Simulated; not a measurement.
Re4+, configuration [Xe] 4f14 5d3. All-electron calculation, Dirac Kohn-Sham, SOGGA, spin-unpolarised, spherical densities, finite nucleus; open shells are shared between the two j in proportion to 2j + 1; Fermi nuclear charge, rms radius 5.3698 fm. Program: a radial shooting solver on a logarithmic mesh with Libxc functionals.

Radial electron density D(r) = 4 pi r^2 rho(r):

r (bohr),D(r) (e/bohr)
0.0007715,5.580
0.000891,6.982
0.001021,8.604
0.001179,10.70
0.001362,13.25
0.001572,16.35
0.001816,20.06
0.002097,24.48
0.002403,29.36
0.002775,35.34
0.003205,42.16
0.003701,49.80
0.004274,58.16
0.004936,67.04
0.005656,75.63
0.006531,84.52
0.007543,92.66
0.008711,99.45
0.01006,104.3
0.01162,106.7
0.01331,106.5
0.01537,104.1
0.01775,100.2
0.0205,96.42
0.02368,94.51
0.02713,96.04
0.03133,102.1
0.03618,112.3
0.04179,124.2
0.04826,133.9
0.05574,137.6
0.06386,133.8
0.07375,123.6
0.08517,112.4
0.09836,106.8
0.1136,110.5
0.1312,120.1
0.1503,126.5
0.1736,122.0
0.2005,104.4
0.2315,82.28
0.2674,67.86
0.3063,66.80
0.3538,73.97
0.4086,78.53
0.4718,72.92
0.5449,58.51
0.6293,42.20
0.721,30.28
0.8327,22.66
0.9616,18.28
1.111,14.76
1.283,11.08
1.481,7.453
1.697,4.598
1.96,2.466
2.263,1.185
2.614,0.5074
3.019,0.1895
3.486,0.05877
3.994,0.01558
4.613,0.002870
5.327,0.0003742

D(r) has 4 maxima, at r = 0.0123, 0.0553, 0.154, 0.409 bohr, and minima at 0.0241, 0.0999, 0.290 bohr, inside which lie 2.03, 11.11, 29.97 electrons.

The calculation behind this took 0.15 s of wall time on one thread (processor not recorded).
